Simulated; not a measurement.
# Match the barriers

Saddle point of C$_{3}$H$_{15}$NOSi, closed shell (C₃H₁₀Si (C[SiH](C)C) + H₂O + NH₃ → C₃H₁₁NSi (C[Si](C)(C)N) + H₂O + H₂; bonds formed: Si1–N7, H2–H8, H6–O9; bonds broken: Si1–H2, H6–N7, H8–O9), PBE0-D4/def2-TZVP structure:

```
21
angstrom
Si -0.3570 -0.2206 -0.0786
H 0.9568 -0.3990 1.3897
C -1.4136 -0.0129 -1.6543
C -1.0451 1.1054 1.0529
C -0.5643 -2.0429 0.3110
H 1.8923 0.8412 -0.1668
N 1.2547 0.2585 -0.9170
H 1.6929 0.2828 1.3817
O 2.5479 1.1053 1.0213
H -1.1071 -0.6902 -2.4591
H -2.4616 -0.2371 -1.4314
H -1.3870 1.0092 -2.0494
H -2.0264 1.4538 0.7205
H -0.3693 1.9654 1.0737
H -1.1174 0.7330 2.0762
H 0.3026 -2.6077 -0.0445
H -1.4554 -2.4584 -0.1676
H -0.6200 -2.2003 1.3889
H 1.1004 0.7519 -1.7902
H 1.7984 -0.5736 -1.1283
H 2.3782 1.9364 1.4715
```

Computed with an electronic-structure code (basis: def2-TZVPP, with def2-QZVPP for the basis limit); correlated methods freeze the cores. Extrapolation: Hartree–Fock as exp(−7.88 √X), correlation as X^−2.97. Four methods, as single points on the PBE0-D4 structures, gave these electronic barriers from the start structure: 17.58, 33.12, 44.67, 64.21 kcal/mol.

The methods were, in alphabetical order, BHLYP-D4, HF, r2SCAN-D4, SPW92. Which gave which? (A judgement: the text doesn't fix the answer.)

By the calculation: SPW92 17.58; r2SCAN-D4 33.12; BHLYP-D4 44.67; HF 64.21 kcal/mol. For comparison, CCSD(T) at an estimated basis limit (MP2 extrapolated from triple and quadruple zeta, plus CCSD(T) − MP2 in triple zeta) gives 41.29 kcal/mol.

No T1 diagnostic of these runs exceeds 0.011.

For scale, one of the runs: CCSD(T)/def2-TZVPP, 407 basis functions, launched by `dft run in.yaml --threads 4 --pin off --events-out ev --progress --plain --max-ram 66560MiB --backend cuda --devices 0, --max-vram 37GiB`. The run took 33 s on 4 CPU threads of an AMD EPYC 7R13 and a share of one NVIDIA H100 (shared host), with 0.88 GiB of host memory at its peak.
